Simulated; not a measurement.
Task: Species: Mc. Configuration: [Rn] 5f14 6d10 7s2 7p2.75 6f0.25 (fractional occupations, a model configuration). Method: Dirac Kohn-Sham, LDA (Slater exchange, Perdew-Wang correlation), spin-unpolarised, spherical densities, point nucleus; open shells are shared between the two j in proportion to 2j + 1; computed with a radial shooting solver on a logarithmic mesh with Libxc functionals. Some entries of the table are withheld. Estimate them.

| orbital | occ. | eigenvalue (hartree) | r(max) (bohr) | <r> (bohr) |
|---|---|---|---|---|
| 1s1/2 | 2 | -7645.516 | 0.004776 | 0.009189 |
| 2s1/2 | 2 | -1576.068 | 0.03248 | 0.03778 |
| 2p1/2 | 2 | -1526.454 | 0.02080 | 0.02919 |
| 2p3/2 | 4 | -1058.094 | 0.03351 | 0.04326 |
| 3s1/2 | 2 | -424.6731 | 0.09434 | 0.1010 |
| 3p1/2 | 2 | -403.0702 | 0.08583 | 0.09341 |
| 3p3/2 | 4 | -289.1388 | 0.1104 | 0.1185 |
| 3d3/2 | 4 | -259.8545 | 0.08317 | 0.1008 |
| 3d5/2 | 6 | -241.2877 | 0.08901 | 0.1075 |
| 4s1/2 | 2 | -123.0810 | 0.2095 | 0.2170 |
| 4p1/2 | 2 | -112.9609 | 0.2043 | 0.2130 |
| 4p3/2 | 4 | -80.19314 | 0.2491 | 0.2586 |
| 4d3/2 | 4 | -65.87039 | 0.2350 | (1) |
| 4d5/2 | 6 | -60.80182 | 0.2462 | (2) |
| 4f5/2 | 6 | -42.03064 | 0.2002 | 0.2402 |
| 4f7/2 | 8 | -40.52570 | 0.2049 | 0.2457 |
| 5s1/2 | 2 | -33.01598 | 0.4161 | 0.4273 |
| 5p1/2 | 2 | -28.53696 | 0.4201 | 0.4344 |
| 5p3/2 | 4 | -18.92757 | 0.5033 | 0.5226 |
| 5d3/2 | 4 | -12.82917 | 0.5177 | 0.5491 |
| 5d5/2 | 6 | -11.51282 | 0.5403 | 0.5744 |
| 6s1/2 | 2 | -6.57844 | 0.8152 | 0.8591 |
| 6p1/2 | 2 | -4.92761 | 0.8536 | 0.9126 |
| 5f5/2 | 6 | -4.25299 | 0.5732 | 0.6507 |
| 5f7/2 | 8 | -3.96123 | 0.5852 | 0.6661 |
| 6p3/2 | 4 | -2.78358 | 1.045 | 1.137 |
| 6d3/2 | 4 | -0.95264 | 1.218 | 1.419 |
| 6d5/2 | 6 | -0.77037 | 1.290 | 1.522 |
| 7s1/2 | 2 | -0.74422 | 1.802 | 2.045 |
| 7p1/2 | 0.916667 | -0.37769 | 2.077 | 2.473 |
| 7p3/2 | 1.83333 | -0.17549 | 2.843 | 3.481 |
| 6f5/2 | 0.107143 | (3) | 38.32 | 39.54 |
| 6f7/2 | 0.142857 | (4) | 38.32 | 39.54 |

Result: 
(1) 4d3/2 <r> (bohr): 0.2496
(2) 4d5/2 <r> (bohr): 0.2613
(3) 6f5/2 eigenvalue (hartree): -0.00672
(4) 6f7/2 eigenvalue (hartree): -0.00672

The calculation behind this needed 0.4 s of wall time on one thread (processor not recorded).
